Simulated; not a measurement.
All-electron atom: Bi+ in [Hg] 6p2.

Calculated with a radial shooting solver on a logarithmic mesh with Libxc functionals: Dirac Kohn-Sham, PBE, spin-unpolarised, spherical densities, point nucleus; open shells fill j = l - 1/2 first.

Energy parts (Ry):
total: -43162.5520
kinetic: 50495.9008
electron-nucleus: -109414.9923
Hartree: 16553.4263
exchange-correlation: -796.8868

Orbitals (lengths in bohr, moments of r in powers of bohr; r(max) is where P^2 peaks):
orbital	occ.	eigenvalue (Ry)	r(max)	small-component weight
1s1/2	2	-6653.797	0.009650	1.01e-01
2s1/2	2	-1194.816	0.05639	2.33e-02
2p1/2	2	-1147.789	0.04119	2.34e-02
2p3/2	4	-977.2577	0.04902	2.05e-02
3s1/2	2	-288.7620	0.1587	7.84e-03
3p1/2	2	-267.5563	0.1478	7.79e-03
3p3/2	4	-229.3726	0.1636	6.95e-03
3d3/2	4	-194.7143	0.1269	6.84e-03
3d5/2	6	-186.6218	0.1312	6.61e-03
4s1/2	2	-66.67342	0.3563	2.72e-03
4p1/2	2	-57.45866	0.3537	2.62e-03
4p3/2	4	-48.04904	0.3855	2.29e-03
4d3/2	4	-33.08813	0.3763	2.09e-03
4d5/2	6	-31.33242	0.3859	2.01e-03
4f5/2	6	-11.91971	0.3399	1.65e-03
4f7/2	8	-11.51622	0.3444	1.62e-03
5s1/2	2	-12.07817	0.7716	7.45e-04
5p1/2	2	-8.88704	0.8072	6.57e-04
5p3/2	4	-7.07582	0.8833	5.53e-04
5d3/2	4	-2.63679	1.017	3.63e-04
5d5/2	6	-2.41656	1.047	3.40e-04
6s1/2	2	-1.56767	1.864	1.20e-04
6p1/2	2	-0.92182	2.189	7.81e-05
6p3/2	0	-0.75780	2.466	6.04e-05

The highest occupied level is 6p1/2 at -12.542 eV. Summed over all electrons, <r^2> = 58.38 bohr^2, which gives a Langevin (diamagnetic) susceptibility term of -46.2 x 10^-6 cm^3/mol. For comparison, the ionisation energy in NIST's Atomic Spectra Database is 16.703 eV (measured). In exact Kohn-Sham theory the highest level is minus the ionisation energy, but local and semilocal functionals leave it too shallow, through self-interaction and a potential that decays too fast; potentials with the right tail come closer.

Beside tabulated values, note that spin-unpolarised runs miss the spin-polarisation part of the exchange energy of open shells.

Time and hardware: the calculation behind this took 0.25 s (wall time) on one thread (processor not recorded).
